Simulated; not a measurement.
The same path of AlFH₃NOSi (8 atoms, charge 0, multiplicity 1) was run twice with different band settings. Lost on the way: Al4–O5, Al4–H8. Made: O5–H8.

The calculation used an electronic-structure code, UKS B3LYP-D4/def2-SVP.

Relaxed end points:

```xyz
8
Properties=species:S:1:pos:R:3
F -1.279 1.502 1.242
Si -0.316 0.982 0.042
N 0.848 -0.214 0.546
Al 0.011 -1.399 -0.525
O -1.095 -0.103 -0.965
H 0.178 2.206 -0.621
H 1.611 -0.142 1.207
H 0.133 -2.890 -0.981
```

```xyz
8
Properties=species:S:1:pos:R:3
F -1.502 0.888 0.914
Si -0.231 0.572 -0.055
N 1.093 -0.191 0.689
Al 1.300 -1.988 0.223
O -0.690 -0.689 -1.064
H 0.014 1.843 -0.773
H 1.728 0.328 1.291
H -1.620 -0.820 -1.282
```

Common settings: movable images 7; climbing image yes; spring 5.0 eV/Å²; optimiser quadratic models (default); start path through a guess of the saddle point; end points relaxed.

| run | force threshold | iteration limit |
| --- | --- | --- |
| 1 | 0.03 eV/Å | 59 |
| 2 | 0.2 eV/Å | 60 |

What does each run give, and how far can it be trusted?

Run 1: converged after 11 iterations, highest image 2.970 eV above the first end. Neighbouring images differ by up to 1.3 eV, so the band resolves the path poorly. A vibrational analysis at the climbing image gives one clearly imaginary mode, 1409i cm⁻¹: a first-order saddle point.
Run 2: converged after 8 iterations, highest image 2.972 eV above the first end. The threshold of 0.2 eV/Å is loose, so the images may lie well off the minimum-energy path. Neighbouring images differ by up to 1.3 eV, so the band resolves the path poorly. Another band between the same ends (7 images) ends at a top of the same energy, where a vibrational analysis finds 1 clearly imaginary mode.
The orbitals stay closed-shell, which can raise the energy where a bond breaks towards radicals; this wasn't checked here.

Wall time of the runs: B3LYP-D4/def2-SVP relaxation (2 runs, 8 atoms), 42 to 56 s each; B3LYP-D4/def2-SVP vibrational analysis, 1.8 min; B3LYP-D4/def2-SVP path search (2 runs, 8 atoms), 3.9 to 5 min each. They ran on 2 threads of Arm Neoverse V1. Launch command: `dft run input.yaml --threads 2 --pin off --max-ram 3072MiB --backend cpu --events-out ev --progress --plain --runs-dir out`. Each time covers all that its run computed. The hosts were shared, and the program was a development build.
